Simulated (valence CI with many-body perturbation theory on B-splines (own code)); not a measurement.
# Ds⁴⁵⁺ in brief

Level of theory: valence CI with perturbative core correlation (CI+MBPT): five valence electrons over a frozen Dirac-Fock core [Kr] 4d10 4f14, a basis of 9 s, 9 p, 8 d, 6 f, 3 g, 1 h functions for each j, with the one-electron correlation potential Σ1 (screened to all orders), the two-electron term Σ2, the three-electron term Σ3, Breit, model QED; selected single and double excitations, second order for the rest (own B-spline code, finite nucleus).

No measured spectrum was set against this ion. As an estimate, large intervals hold to a few tenths of a per cent, small ones and those within an open d or f shell to about a per cent. The list stops below the first excitations out of the core. The start configuration was taken from a lighter ion of the sequence.

Levels are named by their leading jj configuration (3d3/2^4 stands for four electrons in 3d with j = 3/2), which in mixed levels can hold well under half, so a name can repeat and another be missing.

Rates and lifetimes use the calculated energies. Strong lines usually hold to 10 to 20 %, long lifetimes can be off by a factor of two.

(1) What is the ground level?

(2) Name the longest-lived excited levels whose lifetime is computed, and their main decay.

(3) Among levels below 355.36 eV, which E1 lines absorb most strongly from the ground level?

(4) What is the ionisation energy?

(5) How well does LS coupling describe the low levels?

(6) Where does the other parity begin?

## Answers

(1) (5s^2 5p1/2^2 5p3/2) J=3/2, composition 49 % 5s2 5p3 2P° + 27 % 5s2 5p3 2D° + 24 % 5s2 5p3 4S°, g = 1.339.

(2) (5s^2 5p1/2 5p3/2^2) J=5/2 at 235.68 eV lives 16.0 ns, mostly by E2 to (5s^2 5p1/2^2 5p3/2) J=3/2; (5s^2 5p1/2 5p3/2^2) J=1/2 at 241.64 eV lives 11.0 ns, mostly by M1 to (5s^2 5p1/2^2 5p3/2) J=3/2; (5s^2 5p1/2 5p3/2^2) J=3/2 at 231.42 eV lives 8.78 ns, mostly by M1 to (5s^2 5p1/2^2 5p3/2) J=3/2.

(3) to (5s 5p1/2^2 5p3/2^2) J=3/2 at 3.509 nm, f = 0.624; to (5s^2 5p1/2^2 5d5/2) J=5/2 at 5.927 nm, f = 0.587; to (5s 5p1/2^2 5p3/2^2) J=5/2 at 3.650 nm, f = 0.200.

(4) 1843.8 eV.

(5) Among the lowest 9 levels the leading LS term, summed over configurations, holds 63 % on average. For single configurations the figures are 62 % in LS and 98 % in jj coupling. Terms mix most in the J = 5/2 level at 209.18 eV, where the leading one holds 36 %.

(6) At (5s^2 5p1/2^2 5d3/2) J=3/2, 163.08 eV.

Cost: the calculation behind this took 2.2 min of wall time on one thread of Arm Neoverse V1. The host was shared with other jobs, which can slow a run.
